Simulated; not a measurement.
Valence configurations of Es II (all share [Rn]). Calculated with a radial shooting solver on a logarithmic mesh with Libxc functionals: scalar-relativistic Kohn-Sham, PBE, spin-unpolarised, spherical densities, finite nucleus; Fermi nuclear charge, rms radius 5.85 fm (estimated from 0.836 A^(1/3) + 0.57 fm). Energies are relative to 5f11 7s1; eigenvalues in eV.

5f12: E (eV) -0.048; e(5f) -6.345
5f11 7s1: E (eV) 0.000; e(5f) -11.279; e(7s) -9.439
5f11 6d1: E (eV) 3.156; e(5f) -10.360; e(6d) -5.806
5f10.5 7s1 7p0.5: E (eV) 3.797; e(5f) -14.948; e(7p) -5.969; e(7s) -10.698
5f10 7s2: E (eV) 3.987; e(5f) -17.031; e(7s) -10.904
5f10.5 7s0.5 7p1: E (eV) 6.180; e(5f) -15.795; e(7p) -6.383; e(7s) -11.191
5f10 6d1 7s1: E (eV) 6.519; e(5f) -15.692; e(6d) -7.667; e(7s) -10.307
5f10 7s1 7p1: E (eV) 9.064; e(5f) -18.728; e(7p) -6.725; e(7s) -11.894
5f10 6d1 7p1: E (eV) 11.335; e(5f) -17.345; e(6d) -8.906; e(7p) -6.398
5f9 6d2 7s1: E (eV) 16.221; e(5f) -20.164; e(6d) -8.879; e(7s) -10.993

NIST lists [Rn] 5f11 7s1 as the ground configuration; this level of theory puts 5f12 lower, by 0.048 eV. The energies are those of spherical spin-averaged densities, not of single terms.

Time and hardware: 10 timed runs behind this took 0.18 to 0.23 s of wall time each (median 0.21 s), on one thread (processor not recorded).
